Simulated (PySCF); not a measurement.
An unknown is described by computed data only.

Elements present: C, Ga and H. Monoisotopic mass: 166.0273 u.

- 1H NMR: chemical shifts (computed TMS as zero) by class: 1.71 (4 H), 0.88 (2 H), 0.63 (2 H), 0.42 (4 H), 0.32 (1 H) ppm [GIAO PBE/pcSseg-1]
- 13C NMR: chemical shifts (computed TMS as zero) by class: 32.3 (2 C), 15.5 (2 C), 5.9 (1 C), 4.9 (2 C) ppm [GIAO PBE/pcSseg-1]
- Triplet: lowest triplet excitation (Tamm–Dancoff): 4.31 eV [TDA PBE0/def2-SVPD]
- NMR, other nuclei: isotropic shieldings of nuclei other than C and H, by class: 870 (1 Ga) ppm [GIAO PBE/pcSseg-1]
- UV, first state: lowest singlet excitation: 4.62 eV (269 nm, f = 0.000) [TDDFT PBE0/def2-SVPD]
- Dipole: 0.79 D [PBE0/def2-SVPD]
- Rotational structure: rotational constants A, B, C: 3.858, 0.906, 0.801 GHz [PBE0-D3(BJ)/def2-SVP]
- Polarisability: 107.3 au [PBE0/def2-SVPD]

The electronic properties come from PySCF, for the isolated species, density fitting. Levels stand in brackets. Geometry: PBE0-D3(BJ)/def2-SVP, one conformer, isolated molecule. The calculation is non-relativistic and has no spin–orbit coupling, an omission that weighs most on gallium. NMR values are class means; diastereotopic atoms form classes of their own.

Question: Which formula fits the mass and the elements?

Answer: C7H13Ga (calculated 166.0273). No other formula that holds each of these elements comes within 0.0003 u with a fitting electron parity and a possible valence count.

Question: Give a SMILES that accounts for the data.

Answer: Numbering: `[CH2:1]1[CH2:2][CH2:3][Ga:4]([CH:5]2[CH2:6][CH2:7]2)[CH2:8]1`. 7 carbons fall into 4 classes; from least to most shielded: ring CH2 carbon [C1/C2] (32.3 ppm, 2 C), ring CH2 carbon [C3/C8] (15.5 ppm, 2 C, up to 4.9 ppm apart in this geometry), three-membered-ring carbon [C5] (5.9 ppm), three-membered-ring carbon [C6/C7] (4.9 ppm, 2 C). Hydrogen classes from least to most shielded: 4 H on 2 ring CH2 carbons, C1/C2 (1.71 ppm, a mean of values up to 1.3 ppm apart in this geometry), 2 H on 2 three-membered-ring carbons, C6/C7 (0.88 ppm), 2 H on 2 three-membered-ring carbons, C6/C7 (0.63 ppm), 4 H on 2 ring CH2 carbons, C3/C8 (0.42 ppm, a mean of values up to 1.4 ppm apart in this geometry), 1 H on a three-membered-ring carbon, C5 (0.32 ppm). The other shieldings belong to: 870 ppm, gallium bonded to 3 C [Ga4]. S1 is mainly HOMO→LUMO (weight 0.99); the largest Löwdin shares of the orbital it empties are 0.26 on each of 2 atoms of one kind (ring CH2 carbon), 0.19 on the gallium bonded to 3 C and 0.04 on a ring CH2 carbon, of the orbital it fills 0.50 on the gallium bonded to 3 C, 0.10 on a ring CH2 carbon, 0.09 on a three-membered-ring carbon and 0.09 on a ring CH2 carbon. The optimised geometry has point group C1 and is an asymmetric top. Structure: `C1C[CH2][Ga]([CH]2CC2)[CH2]1`. Computed isomers that give other values at the same levels: `C=C[CH2][Ga]1[CH2]CC[CH2]1` (13C chemical shifts (computed TMS as zero) by class: 135.5 (1 C), 118.9 (1 C), 32.8 (2 C), 28.7 (1 C), 12.8 (2 C) ppm); `C1[CH2][GaH][C@@H](C2CC2)C1` (rotational constant A: 2.457 GHz; this holds for the one conformer computed). The assignments are read from this structure; whether some other isomer fits the data as well wasn't checked. NMR values of atoms bound to Ga lack the spin–orbit term that these neighbours bring.

Wall times with 21 atoms in the input: PBE/pcSseg-1 NMR shielding (2 runs), 67 s to 1.7 min each; TDDFT PBE0/def2-SVPD, 4.4 min; PBE0-D3(BJ)/def2-SVP geometry optimisation (2 runs), 2.4 to 7.7 min each. They ran on one thread of AMD EPYC 7R43 or Arm Neoverse N1 (where recorded). This isn't a like-for-like benchmark. Some hosts were shared with other jobs.
